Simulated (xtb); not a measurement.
C₅H₆N, charge +1, triplet, geometry from GFN2-xTB of the parent state (a higher spin typed on purpose: for a closed-shell molecule this is an excited state).

Here is a job for xtb.
```
$ xtb mol.xyz --gfn 2 --chrg 1 --uhf 2 --json

# file mol.xyz
12

C      1.41504936    -0.01665054     0.02539966
C      0.72751000     1.19271376     0.01992081
C     -0.65278842     1.17994359    -0.00502080
N     -1.30896303     0.01540225    -0.02349544
C     -0.68012288    -1.16425955    -0.01890450
C      0.69949906    -1.20950502     0.00569351
H      2.49438439    -0.02935082     0.04477335
H      1.25634724     2.13261381     0.03481797
H     -1.23661585     2.08880967    -0.01034767
H     -2.32754940     0.02738771    -0.04177872
H     -1.28498279    -2.05913863    -0.03491417
H      1.20627489    -2.16159089     0.00938526
```

What does this run give for the total energy, partial charges in atom order?


The total energy is -16.084658 Ha. The partial charges in atom order comes out as C1 -0.04, C2 0.02, C3 0.06, N4 -0.04, C5 0.06, C6 0.02, H7 0.17, H8 0.13, H9 0.13, H10 0.23, H11 0.13, H12 0.13.
